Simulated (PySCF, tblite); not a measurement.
Isomers of [C8H10P]- (charge -1). Level: GFN2-xTB in tblite, geometry and Hessian alike; calculated harmonic values, unscaled, isolated species. This tight-binding method is rough: wavenumbers can miss measured ones by several per cent, in bad cases by 10 to 20. One conformer each.

Electronic energies: PBE0/pcSseg-1 single points on the GFN2-xTB geometries (PySCF, gas phase).

```tsv
SMILES	electronic energy, lowest = 0 (kcal/mol)
C=Cc1[p-]c(C)cc1C	6.2
C=Cc1cc(CC)c[p-]1	6.0
C=Cc1c[p-]cc1CC	6.3
C[P-]c1ccccc1C	0.0
C=Cc1c[p-]c(CC)c1	5.3
C[P-]Cc1ccccc1	16.3
C=Cc1c(C)c[p-]c1C	6.4
```

Question: How do GFN2-xTB zero-point energies change the relative energies?

Answer: 
| SMILES | ZPE (kcal/mol) | of it from modes above 1550 cm⁻¹ | electronic (kcal/mol) | with ZPE, lowest = 0 (kcal/mol) | lowest mode (cm⁻¹) | rings |
| --- | --- | --- | --- | --- | --- | --- |
| C[P-]c1ccccc1C | 94.6 | 44.9 | 0.0 | 0.0 | 80 | 1 |
| C=Cc1c[p-]c(CC)c1 | 94.7 | 45.2 | 5.3 | 5.5 | 35 | 1 |
| C=Cc1cc(CC)c[p-]1 | 94.6 | 45.1 | 6.0 | 5.9 | 31 | 1 |
| C=Cc1[p-]c(C)cc1C | 94.0 | 45.0 | 6.2 | 5.5 | 69 | 1 |
| C=Cc1c[p-]cc1CC | 94.9 | 45.3 | 6.3 | 6.6 | 63 | 1 |
| C=Cc1c(C)c[p-]c1C | 94.6 | 45.1 | 6.4 | 6.4 | 16i | 1 |
| C[P-]Cc1ccccc1 | 94.5 | 47.1 | 16.3 | 16.2 | 24 | 1 |

The zero-point energies span 0.9 kcal/mol, from `C=Cc1[p-]c(C)cc1C` to `C=Cc1c[p-]cc1CC`. Slightly imaginary modes are left out of the zero-point energy: `C=Cc1c(C)c[p-]c1C` 16.2i cm⁻¹. The lowest isomer stays, but the order above it changes.

Question: And how do the electronic energies of GFN2-xTB itself compare?

Answer: `C[P-]c1ccccc1C` 0.0; `C=Cc1c[p-]c(CC)c1` 6.3; `C=Cc1cc(CC)c[p-]1` 6.4; `C=Cc1[p-]c(C)cc1C` 5.7; `C=Cc1c[p-]cc1CC` 5.8; `C=Cc1c(C)c[p-]c1C` 6.2; `C[P-]Cc1ccccc1` 13.6 kcal/mol, lowest = 0. Against the energies above, taken from the same isomer `C[P-]c1ccccc1C`, the largest difference is 2.7 kcal/mol.

Question: What do entropy and thermal enthalpy add at 298.15 K and 1 bar (rigid rotor, harmonic oscillator, one conformer each)?

Answer: 
```json
{"SMILES": "C[P-]c1ccccc1C", "point group": "Cs", "symmetry number": "1", "S (cal/(mol K))": "94.5", "H − H(0) (kcal/mol)": "6.56", "ZPE + H − H(0) − TS (kcal/mol)": "73.0"}
{"SMILES": "C=Cc1c[p-]c(CC)c1", "point group": "C1", "symmetry number": "1", "S (cal/(mol K))": "97.5", "H − H(0) (kcal/mol)": "6.68", "ZPE + H − H(0) − TS (kcal/mol)": "72.3"}
{"SMILES": "C=Cc1cc(CC)c[p-]1", "point group": "C1", "symmetry number": "1", "S (cal/(mol K))": "98.0", "H − H(0) (kcal/mol)": "6.72", "ZPE + H − H(0) − TS (kcal/mol)": "72.1"}
{"SMILES": "C=Cc1c[p-]cc1CC", "point group": "C1", "symmetry number": "1", "S (cal/(mol K))": "95.6", "H − H(0) (kcal/mol)": "6.58", "ZPE + H − H(0) − TS (kcal/mol)": "73.0"}
```

Not tabulated: `C=Cc1[p-]c(C)cc1C` (point group not settled); `C=Cc1c(C)c[p-]c1C` (lowest mode only 16i cm⁻¹); `C[P-]Cc1ccccc1` (lowest mode only 24 cm⁻¹).

Wall-clock times with 19 atoms in the input, where recorded: PBE0/pcSseg-1 NMR shielding in PySCF (7 runs), 42 s to 2.4 min each. They ran on one thread of various Arm Neoverse and Intel Xeon processors (where recorded). Each time covers all that its run computed. Some hosts were shared with other jobs, which can slow a run.
